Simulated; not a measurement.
Coulomb parameter of the 5f shell of the americium ion Am3+ in the model configuration [Rn] 5f4 7p2, as a second difference U = [E(n + 0.5) + E(n - 0.5) - 2 E(n)] / (0.5)^2 with all orbitals relaxed. "Bare": the charge of the atom changes with n. "Screened": the 7p shell takes up the change at fixed total charge, which measures U(5f,5f) + U(7p,7p) - 2 U(5f,7p). All-electron calculation, scalar-relativistic Kohn-Sham, PBEsol, spin-unpolarised, spherical densities, finite nucleus; Fermi nuclear charge, rms radius 5.9048 fm. Program: a radial shooting solver on a logarithmic mesh with Libxc functionals.

start: configuration [Rn] 5f4 7p2; E - E(n) (eV) 0.000
bare +0.5: configuration [Rn] 5f4.5 7p2; E - E(n) (eV) -20.430
bare -0.5: configuration [Rn] 5f3.5 7p2; E - E(n) (eV) 24.297
screened +0.5: configuration [Rn] 5f4.5 7p1.5; E - E(n) (eV) -11.235
screened -0.5: configuration [Rn] 5f3.5 7p2.5; E - E(n) (eV) 12.733

U(bare) = 15.467 eV, U(screened by 7p) = 5.992 eV, against the Slater integral F0(5f,5f) = 21.504 eV with frozen orbitals.

Run times: 5 timed runs behind this needed 0.23 to 0.24 s of wall time each (median 0.24 s), on one thread (processor not recorded).
